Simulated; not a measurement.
Reactions of `[SiH3][NH][AlH][SeH]`.

Calculated with an electronic-structure code (gas phase, PBE0-D4/def2-TZVP geometries, no zero-point term in ΔE). CCSD(T)/CBS is the MP2 limit (def2-TZVPP, def2-QZVPP) plus CCSD(T) − MP2 in def2-TZVPP, frozen cores. Functionals use def2-TZVPP. B3LYP here is the variant with VWN-RPA as its local correlation; programs differ in this. Elements past krypton have def2 core potentials. For Ge, Se, Sn outer-core shells are correlated without core-valence functions, which leaves a few kJ/mol of doubt a bond. Scalar relativity is left out up to krypton. Each species was taken in one conformer, which may not be the lowest.

| reaction | MP2/CBS(def2) (kcal/mol) | ωB97X-V (kcal/mol) | B3LYP-D4 (kcal/mol) | CCSD(T)/CBS(def2) (kcal/mol) |
| --- | --- | --- | --- | --- |
| `[SiH3][NH][AlH][SeH]` + H₂Se → `[SeH][SeH]` + `[AlH2][NH][SiH3]` | 31.8 | 29.1 | 27.7 | 30.9 |
| `[SiH3][NH][AlH][SeH]` + `C=CC` → `C=C(C)[SeH]` + `[AlH2][NH][SiH3]` | 38.3 | 37.6 | 37.5 | 38.7 |
| `[SiH3][NH][AlH][SeH]` + `CO[SiH](Cl)Cl` → `C[O][AlH][SeH]` + `[SiH3]N[SiH](Cl)Cl` | 2.1 | 1.9 | 1.6 | 2.2 |
| `[SiH3][NH][AlH][SeH]` + `C=C=C(O)Cl` → `C=C=C(Cl)O[SiH3]` + `[NH2][AlH][SeH]` | -7.4 | -7.1 | -7.6 | -7.0 |
| `[SiH3][NH][AlH][SeH]` + `OPO` → `OP(O)[SeH]` + `[AlH2][NH][SiH3]` | 23.9 | 23.3 | 21.2 | 23.8 |
| `[SiH3][NH][AlH][SeH]` + `OCF` → `OC(F)[SeH]` + `[AlH2][NH][SiH3]` | 42.3 | 39.2 | 39.3 | 41.2 |
| `[SiH3][NH][AlH][SeH]` + `[OH][GeH3]` → `[SiH3][O][GeH3]` + `[NH2][AlH][SeH]` | -11.1 | -11.3 | -11.4 | -11.1 |
| `[SiH3][NH][AlH][SeH]` + `[NH2][Sn]([F])([F])[F]` → `[NH2][Sn]([F])([F])[SeH]` + `[F][AlH][NH][SiH3]` | -26.0 | -23.7 | -25.8 | -24.8 |
| `[SiH3][NH][AlH][SeH]` + `N[SiH](O)S` → `N[Si](O)(S)[SeH]` + `[AlH2][NH][SiH3]` | 12.7 | 12.6 | 12.2 | 13.2 |
| `[SiH3][NH][AlH][SeH]` + `COB(O)O` → `COB(O)O[SiH3]` + `[NH2][AlH][SeH]` | -4.8 | -5.3 | -5.5 | -5.1 |

Largest T1 diagnostic: 0.014, for `[NH2][Sn]([F])([F])[F]`.

Wall-clock times of runs on species here (3 to 13 atoms): PBE0-D4/def2-TZVPP single point (25 runs), 0.4 to 12 s each on 2 to 4 threads, plus one NVIDIA H100 GPU for one of the runs; CCSD(T)/def2-TZVPP single point (25 runs), 1.4 s to 5.4 min each on 2 to 4 threads, plus one NVIDIA H100 GPU for one of the runs. They ran on various AMD EPYC, Arm Neoverse and Intel Xeon processors (where recorded). Some hosts and some GPUs were shared, so the times are rough. The program was a development build.
